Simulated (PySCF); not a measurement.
Spinor energies of Ra⁷⁰⁺ (radium, charge +70)

Start: [Ar]. Calculated with PySCF 2.14 in an even-tempered Gaussian basis (17 s from 25 bohr⁻², ratio 2.4; 15 p from 33 bohr⁻², ratio 2.4; 4 d from 120 bohr⁻², ratio 2.6; 4 f from 180 bohr⁻², ratio 2.6): generalised Hartree-Fock with the X2C-1e Hamiltonian and a Gaussian nucleus; one run each with spin-orbit coupling (SO) switched off, then screened by Boettger's factors.

| spinor shell | electrons | ε, spin-free (eV) | ε, screened SO (eV) | weight of nominal j (screened SO) | rms radius, screened SO (bohr) |
| --- | --- | --- | --- | --- | --- |
| 1s1/2 | 2 | -110426.8 | -110371.6 | 1.000 | 0.0163 |
| 2s1/2 | 2 | -25082.6 | -25066.2 | 1.000 | 0.0654 |
| 2p1/2 | 2 | -22083.5 | -24372.0 | 1.000 | 0.0549 |
| 2p3/2 | 4 | -22083.5 | -21243.2 | 1.000 | 0.0636 |
| 3s1/2 | 2 | -9852.4 | -9847.5 | 1.000 | 0.159 |
| 3p1/2 | 2 | -8965.8 | -9563.8 | 1.000 | 0.150 |
| 3p3/2 | 4 | -8965.8 | -8740.2 | 1.000 | 0.165 |

```
   quantity     spin-free   screened SO
E (hartree)  -19182.56141  -19241.81293
        M_J             0             0
       ⟨J²⟩         0.000         0.000
       ⟨L²⟩         0.000         0.124
       ⟨S²⟩         0.000         0.124
```

Breit and QED terms are absent; they matter most for the inner s and p1/2 levels.

Densities and radii are taken from the X2C orbitals without a picture-change correction, which distorts them close to the nucleus.

Without spin-orbit coupling the j labels of p, d and f shells carry no meaning; the spin-free column gives the mean over the occupied spinors of each nl shell.
